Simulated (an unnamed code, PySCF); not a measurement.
Ga(F)2(Cl)(OH2) (ClF2GaH2O), SMILES O.[F][Ga]([F])[Cl] (of its parts, which are bonded in the computed structure), neutral, multiplicity 1.

Coordinates come from a r2SCAN-D4/def2-SVP optimisation. The structure was generated by enumeration; whether it is a known compound was not checked.

Vertical ionisation energy (IE) and electron affinity (EA) in eV. Rows of orbital energies are one-electron estimates. Where ΔSCF, EOM or ADC give a negative EA the extra electron is unbound and the value depends on the basis.

```json
[
 {"level": "−ε(HOMO), −ε(LUMO), ωB97X/def2-TZVP (PySCF)", "IE": "11.74", "EA": "-1.05"},
 {"level": "−ε(HOMO), −ε(LUMO), PBE/def2-TZVP (PySCF)", "IE": "7.76", "EA": "2.05"},
 {"level": "ΔSCF, CAM-B3LYP/def2-SVPD (unnamed code), final states of multiplicity 2 and 2", "IE": "12.17", "EA": "0.00"},
 {"level": "ΔSCF, PBE/def2-SVPD (unnamed code), final states of multiplicity 2 and 2", "IE": "11.52", "EA": "0.24"}
]
```

**Question.** What vertical singlet–triplet gap does ΔSCF give with CAM-B3LYP/def2-SVPD (unnamed code) and with PBE/def2-SVPD (unnamed code)? (Estimate from the structure and the level; the computed values follow.)

**Answer.** 6.87 and 6.16 eV (triplet above singlet where positive).
